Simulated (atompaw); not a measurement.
**P (Z = 15) PAW (atompaw): all-electron and pseudo phase curves**

P (Z = 15), PAW, made with atompaw 4.2.0.5 (LDA (PW92), scalar-relativistic). Core [Ne], reference 3s2 3p3. Waves: 3s (bound): rc 1.75 bohr; 3s channel at -0.7 Ry: rc 1.75 bohr; 3p (bound): rc 1.75 bohr; 3p channel at 3.55 Ry: rc 1.75 bohr. Local part: troulliermartins scheme with l = 2 at 1 Ry, radius 1.75 bohr. Core correction: smooth core density matched at 1.15 bohr. Augmentation charge: sinc compensation charge, radius 1.70 bohr; PAW radius 1.75 bohr; waves and projectors: custom rrkj vanderbiltortho.

The phase is arctan(r·u′/u) with u = r·R(r), unwrapped; energies in Ry, scanned from -3 to 5 Ry. A pole is an energy at which the radial function vanishes at the test radius. The pseudo phase is shifted by a multiple of π to meet the all-electron one at the reference energy, and phase errors are pseudo minus all-electron; the curves can meet again beyond the range given. Levels narrower than the energy grid can be missing from the lists of poles.

```
channel  radius (bohr)  reference energy (Ry)  poles, all-electron  poles, pseudo  unbroken range about the reference energy with phases within 0.05 rad  phase error 1 Ry above the reference energy (rad)
      s           1.76                  -1.03                 2.67           2.65                                                        the whole range                                             -0.000
      p           1.76                  -0.41                 3.70           3.70                                                        the whole range                                             -0.000
```

Phases in the p channel:

| E (Ry) | all-electron | pseudo |
| --- | --- | --- |
| -3.00 | 1.154 | 1.153 |
| -2.52 | 1.097 | 1.096 |
| -2.04 | 1.016 | 1.015 |
| -1.56 | 0.890 | 0.890 |
| -1.08 | 0.681 | 0.681 |
| -0.60 | 0.310 | 0.310 |
| -0.12 | -0.251 | -0.251 |
| 0.36 | -0.764 | -0.764 |
| 0.84 | -1.074 | -1.074 |
| 1.32 | -1.252 | -1.252 |
| 1.80 | -1.362 | -1.362 |
| 2.28 | -1.437 | -1.437 |
| 2.76 | -1.493 | -1.493 |
| 3.24 | -1.536 | -1.536 |
| 3.72 | -1.572 | -1.572 |
| 4.20 | -1.604 | -1.604 |
| 4.68 | -1.632 | -1.633 |

The atompaw run behind this took 1.6 s of wall time on one thread (processor not recorded).
